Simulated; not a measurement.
Clusters of 7 atoms, binary: r2SCAN-D4/def2-TZVP single points on relaxed structures, gas phase. Each cluster is the lowest isomer that a short search found in that spin, judged at the geometry's level, and lower ones may exist. Core potentials for Te, no spin–orbit coupling. HOMO and LUMO are taken over both spins. Binding counts from free atoms in the multiplicity of their measured ground term, without zero-point energy. Singlets are spin-restricted. A dash marks a value that wasn't run or was left out as unsound. The structures are stationary points that may keep the symmetry of their start.

```tsv
species	atoms	state	geometry	HOMO (eV)	LUMO (eV)	gap (eV)	binding per atom (eV)	lowest of the spins relaxed	point group (within 0.1 Å)
Si6C	7	singlet	PBE0-D4/def2-SVP	-5.59	-3.23	2.37	3.87	–	Cs
Si4Te3⁺	7	doublet	PBE-D4/def2-SVP	-9.35	-8.63	0.72	–	–	–
Si4Ge3	7	singlet	PBE-D4/def2-SVP	-5.42	-3.51	1.91	3.43	–	C3v
As6Se	7	singlet	r2SCAN-D4/def2-SVP	-5.74	-3.14	2.60	2.74	–	C2v
Ge3C4	7	singlet	PBE0-D4/def2-SVP	-6.34	-3.70	2.65	4.61	singlet, of singlet/triplet/quintet	C2v
```

The gap (eV) runs from 0.72 (Si4Te3⁺) to 2.65 (Ge3C4).

Run times: 20 of the runs behind this (inputs of 7 atoms) took 6.5 s to 1.7 min of wall time each (median 24 s), on 4 threads of various Arm Neoverse and Intel Xeon processors. The hosts were shared with other jobs. The program was a development build.
